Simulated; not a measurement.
Consider the redistribution: `F[SiH](Cl)S[SiH2]Cl` + `C[C](=S)[GeH3]` → `CC(=S)[SiH](F)Cl` + `Cl[SiH2][S][GeH3]`.

Gas-phase electronic energies from the program, PBE0-D4/def2-TZVP geometries. CCSD(T)/CBS adds triple-zeta CCSD(T) − MP2 to the extrapolated MP2 energy (def2 sets, frozen cores). Functionals use def2-TZVPP. B3LYP here is the variant with VWN-RPA as its local correlation; programs differ in this. For Ge outer-core shells are correlated without core-valence functions, which leaves a few kJ/mol of doubt a bond. Scalar relativity is left out up to krypton. Each species was taken in one conformer, which may not be the lowest.

| level | ΔE (kJ/mol) | difference from CCSD(T)/CBS |
| --- | --- | --- |
| PBE-D4 | -2.1 | -0.5 |
| r2SCAN-D4 | -2.3 | -0.7 |
| B3LYP-D4 | -2.5 | -0.9 |
| ωB97M-V | -3.7 | -2.1 |
| HF/def2-TZVPP | -10.4 | -8.8 |
| MP2/def2-TZVPP | -2.5 | -0.9 |
| CCSD/def2-TZVPP | -4.6 | -3.0 |
| HF/def2-QZVPP | -10.8 | -9.2 |
| MP2/CBS(def2) | -0.5 | 1.1 |
| CCSD/CBS(def2) | -2.6 | -1.0 |
| CCSD(T)/CBS | -1.6 | 0 |

Largest T1 diagnostic among the species: 0.014.

The D4 term adds +4.4 kJ/mol with B3LYP and +2.4 kJ/mol with PBE0; it sums over pairs of atoms, weighted by their polarisabilities, and B3LYP, whose exchange is more repulsive, gets the larger term. In def2-TZVPP, CCSD(T) changes the Hartree–Fock value by +6.9 kJ/mol (the triples alone add +1.0 kJ/mol) and MP2 changes it by +7.9 kJ/mol.

CCSD(T)/CBS has its own doubt, a few kJ/mol and more with outer-core shells, so smaller differences from it don't rank the levels.

Wall times of runs on species here (9 to 10 atoms): PBE-D4/def2-TZVPP single point (4 runs), 2 to 12 s each on 2 to 4 threads, plus one NVIDIA H100 GPU for one of the runs; PBE0-D4/def2-TZVP vibrational analysis (2 runs), 1.9 to 8 min each on 4 threads. They ran on AMD EPYC 7R13 or Arm Neoverse V2 (where recorded). Some hosts and some GPUs were shared, and the program was a development build.
